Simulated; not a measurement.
**Energy profile**

The step: CH₆N₂Si ([NH][C]([NH2])[SiH3]) + HF → CH₆N₂Si ([NH][C]([NH2])[SiH3]) + HF; bonds formed: H1–F7, N5–H6; bonds broken: H1–N2, H6–F7 (atoms numbered as in the saddle structure below).

```xyz
12
angstrom
H 0.9761 -1.3878 -1.1708
N 0.5309 -1.2285 -0.1684
C 0.0427 -0.0132 -0.0518
Si -0.8253 0.5542 1.5395
N 0.1519 0.7744 -1.0995
H 0.6622 0.2620 -1.9360
F 1.2795 -0.8895 -2.4304
H 0.4925 -1.8666 0.6054
H -2.2897 0.5041 1.3146
H -0.4028 1.9442 1.8357
H -0.4335 -0.3725 2.6285
H -0.1847 1.7194 -1.0669
```

Electronic energies by CCSD(T) at an estimated basis limit (MP2 extrapolated from triple and quadruple zeta, plus CCSD(T) − MP2 in triple zeta), on PBE0-D4/def2-TZVP structures; CH7FN2Si, singlet; no counterpoise correction. Program: an electronic-structure code. Basis: def2-TZVPP and def2-QZVPP. Cores are frozen in the correlated methods. Extrapolation: Hartree–Fock as exp(−7.88 √X), correlation as X^−2.97.

(1) Give the profile in kcal/mol, counted from the separated reactants. (To be estimated.)

T1 diagnostic: at most 0.016.

Results:

(1) By the calculation:
```tsv
point	kcal/mol
separated: CH6N2Si (linked as [NH][C]([NH2])[SiH3]; H1, N2, C3, Si4, N5, H8, H9, H10, H11, H12; singlet) + HF (H6, F7; singlet)	0.00
start structure	-15.26
saddle	-7.58
end structure	-15.27
separated: HF (H1, F7; singlet) + CH6N2Si (linked as [NH][C]([NH2])[SiH3]; N2, C3, Si4, N5, H6, H8, H9, H10, H11, H12; singlet)	0.00
```
The saddle lies below the separated reactants: the barrier is submerged.

For scale, one of the runs: CCSD(T)/def2-TZVPP, 264 basis functions, launched by `dft run in.yaml --threads 8 --pin off --events-out ev --progress --plain --max-ram 19148MiB`. Time: 24 s of wall clock on 8 CPU threads of an Intel Xeon 6975P-C; the host was shared. Peak host memory: 7.3 GiB.
